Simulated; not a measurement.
Values are calculated unless marked as measured or tabulated.
Co, configuration [Ar] 3d7 4s2. Code: a radial shooting solver on a logarithmic mesh with Libxc functionals. Model: scalar-relativistic Kohn-Sham, RPBE, spin-polarised, spherical densities, finite nucleus; open shells are filled with parallel spins first; Fermi nuclear charge, rms radius 3.7875 fm.

Normalised radial functions P(r) = r R(r), r in bohr:

r,3s down
0.002154,0.0694
0.002488,0.0792
0.002873,0.0902
0.003318,0.1026
0.003832,0.1165
0.004425,0.1319
0.005111,0.1490
0.00595,0.1689
0.006871,0.1894
0.007936,0.2115
0.009165,0.2350
0.01058,0.2596
0.01222,0.2847
0.01412,0.3096
0.0163,0.3333
0.01883,0.3544
0.02174,0.3712
0.02511,0.3817
0.029,0.3833
0.03349,0.3731
0.03868,0.3482
0.04467,0.3056
0.05159,0.2427
0.06006,0.1525
0.06936,0.0446
0.08011,-0.0826
0.09251,-0.2233
0.1068,-0.3676
0.1234,-0.5019
0.1425,-0.6086
0.1646,-0.6680
0.1901,-0.6610
0.2195,-0.5728
0.2535,-0.3971
0.2928,-0.1407
0.3381,0.1749
0.3905,0.5144
0.451,0.8334
0.5208,1.0864
0.6063,1.2414
0.7002,1.2641
0.8087,1.1736
0.9339,0.9987
1.079,0.7799
1.246,0.5580
1.439,0.3642
1.661,0.2156
1.919,0.1147
2.216,0.0543
2.559,0.0225
2.955,0.0080
3.413,0.0024
3.942,0.0006
4.552,0.0001
5.257,0.0000
6.12,0.0000
7.068,0.0000
8.163,0.0000
9.427,0.0000
10.89,0.0000
12.57,0.0000
14.52,0.0000
16.77,0.0000

3s down: eigenvalue -100.54 eV, 2 radial nodes at r = 0.0731, 0.313 bohr, <r> = 0.775 bohr, 90 % of the charge inside 1.16 bohr.

Run time: the calculation behind this took 0.25 s of wall time on one thread (processor not recorded).
